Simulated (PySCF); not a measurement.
Species: CF3CH(OH)Ph, C8H7F3O.
SMILES: `O[C@@H](c1ccccc1)C(F)(F)F`

Torsions of this conformer, `[OH:1][C@@H:2]([c:3]1[cH:4][cH:5][cH:6][cH:7][cH:8]1)[C:9]([F:10])([F:11])[F:12]`: O1–C2–C3–C4 27°, O1–C2–C9–F10 173°, H–O1–C2–C3 -174°.

The closed-shell ground state was solved at several levels (PySCF, density fitting, gas phase, non-relativistic). Geometry: PBE0-D3(BJ)/def2-SVP, one conformer, isolated molecule.

```tsv
level	basis functions	HOMO (eV)	LUMO (eV)	gap (eV)	dipole (D)
PBE0/pcSseg-1	239	-7.43	-0.55	6.88	1.18
PBE0/pcSseg-2	530	-7.41	-0.61	6.80	1.25
B3LYP/def2-SVPD	308	-7.24	-0.82	6.42	1.30
```

Q: What might B3LYP/pcJ-1 (394 basis functions) give for the same quantities?

A: HOMO -7.17 eV, LUMO -0.71 eV, gap 6.46 eV, dipole 1.19 D.

Q: Over all these levels, which gives the widest orbital gap and which the narrowest?

A: PBE0/pcSseg-1 (global hybrid, 25 % exact exchange) has the widest, 6.88 eV, and B3LYP/def2-SVPD (global hybrid, 20 % exact exchange) the narrowest, 6.42 eV. Functional and basis both differ between the two, so the spread mixes both effects.

Q: How far do the dipole and the HOMO energy spread over the levels?

A: The dipole runs from 1.18 to 1.30 D (mean 1.23 D) and the HOMO from -7.43 to -7.17 eV.

Wall times with 19 atoms in the input: PBE0/pcSseg-1 NMR shielding, 28 s; TDDFT B3LYP/def2-SVPD, 65 s; B3LYP/pcJ-1 indirect spin-spin coupling, 93 s; PBE0/pcSseg-2 NMR shielding, 2.2 min. They ran on 2 threads of Intel Xeon Platinum 8375C. The times give a sense of scale, and aren't a controlled comparison. The hosts were shared with other jobs, which can slow a run.
